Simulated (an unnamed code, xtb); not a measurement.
## Relative energy of two structures of CH4AlFOSn

We compare I, a singlet given by its coordinates, with II, a singlet given by its coordinates. Both are isolated molecules in the gas phase, relaxed with r2SCAN-D4/def2-SVP.

I (Å):

```yaml
atoms:
  - { symbol: C, position_ang: [-1.5281, -0.5216, -1.8054] }
  - { symbol: Al, position_ang: [-2.1964, -0.2490, 2.5310] }
  - { symbol: F, position_ang: [-1.2111, -1.3107, 3.3567] }
  - { symbol: O, position_ang: [-1.6519, 0.4205, 1.0871] }
  - { symbol: Sn, position_ang: [-0.7393, 1.1114, -0.5521] }
  - { symbol: H, position_ang: [-2.6283, -0.5363, -1.7173] }
  - { symbol: H, position_ang: [-1.2519, -0.4429, -2.8683] }
  - { symbol: H, position_ang: [-1.1559, -1.4826, -1.4088] }
  - { symbol: H, position_ang: [-3.5995, 0.0761, 3.1590] }
```

Close contacts (Å): C1–Sn5 2.20, Al2–F3 1.67, Al2–O4 1.68, O4–Sn5 2.00, C1–H6 1.10, C1–H7 1.10, C1–H8 1.10, Al2–H9 1.57.

II (Å):

| atom | x (Å) | y (Å) | z (Å) |
| --- | --- | --- | --- |
| C | -0.4567 | -2.2133 | -0.4088 |
| Al | 0.4904 | 1.1809 | -0.6940 |
| F | 2.1416 | 1.4685 | -0.8170 |
| O | -0.4072 | 2.1903 | 0.3504 |
| Sn | -0.8127 | -0.7855 | -2.0790 |
| H | -0.0625 | 2.9071 | 0.8923 |
| H | -0.8946 | -3.1952 | -0.6399 |
| H | 0.6239 | -2.3360 | -0.2238 |
| H | -0.9034 | -1.8316 | 0.5252 |

Close contacts (Å): C1–Sn5 2.23, Al2–F3 1.68, Al2–O4 1.71, Al2–Sn5 2.74, C1–H7 1.10, C1–H8 1.10, C1–H9 1.10, O4–H6 0.96.

Task: Estimate which is lower in electronic energy at CCSD(T)/def2-SVP + ΔMP2/def2-TZVPP, and by roughly how much.

Result: The CCSD(T)/def2-SVP + ΔMP2/def2-TZVPP calculation puts structure I lower, by 13.3 kcal/mol.

The same difference at several levels:

```json
{"level": "r2SCAN-D4/def2-SVP", "geometry": "r2SCAN-D4/def2-SVP", "E(II) − E(I) (kcal/mol)": "+13.9", "departure from the last row (kcal/mol)": "+0.7", "job, with rough time for the two": "optimisation, 83 s"}
{"level": "HF/def2-SVP", "geometry": "r2SCAN-D4/def2-SVP", "E(II) − E(I) (kcal/mol)": "+14.7", "departure from the last row (kcal/mol)": "+1.5", "job, with rough time for the two": "part of the CCSD(T) run"}
{"level": "MP2/def2-SVP", "geometry": "r2SCAN-D4/def2-SVP", "E(II) − E(I) (kcal/mol)": "+17.1", "departure from the last row (kcal/mol)": "+3.8", "job, with rough time for the two": "part of the CCSD(T) run"}
{"level": "CCSD(T)/def2-SVP", "geometry": "r2SCAN-D4/def2-SVP", "E(II) − E(I) (kcal/mol)": "+15.1", "departure from the last row (kcal/mol)": "+1.9", "job, with rough time for the two": "single point"}
{"level": "CCSD(T)/def2-SVP + ΔMP2/def2-TZVPP", "geometry": "r2SCAN-D4/def2-SVP", "E(II) − E(I) (kcal/mol)": "+13.3", "departure from the last row (kcal/mol)": "", "job, with rough time for the two": "single point, 25 s"}
```

None of the levels shown reverses the order. The largest departure from CCSD(T)/def2-SVP + ΔMP2/def2-TZVPP is that of MP2/def2-SVP, 3.8 kcal/mol. Levels run at GFN2-xTB geometries aren't shown. The last row adds to CCSD(T) the change of the MP2 difference between the two basis sets, here −1.9 kcal/mol.

With harmonic frequencies from r2SCAN-D4/def2-SVP (ideal gas, rigid rotor, one conformer each, 298.15 K, 1 atm): on the last row, ΔE + ΔZPE = +15.4 kcal/mol. A mode under 50 cm⁻¹ makes harmonic enthalpies and free energies unreliable, so none is given.

The correlated steps freeze 12 core orbitals; the filled d shell of Sn is correlated, in a basis made for valence electrons. Atoms past krypton carry core potentials in the def2 sets and no spin–orbit term is included. Run with the unnamed code; the last row on 2 threads of Intel(R) Xeon(R) 6975P-C (Granite Rapids) on a shared host.

Time and hardware: 14 timed runs behind this (inputs of 9 atoms), on 2 threads of Intel Xeon 6975P-C (Granite Rapids). The machines were shared, so the times are rough. The unnamed code was a development build.
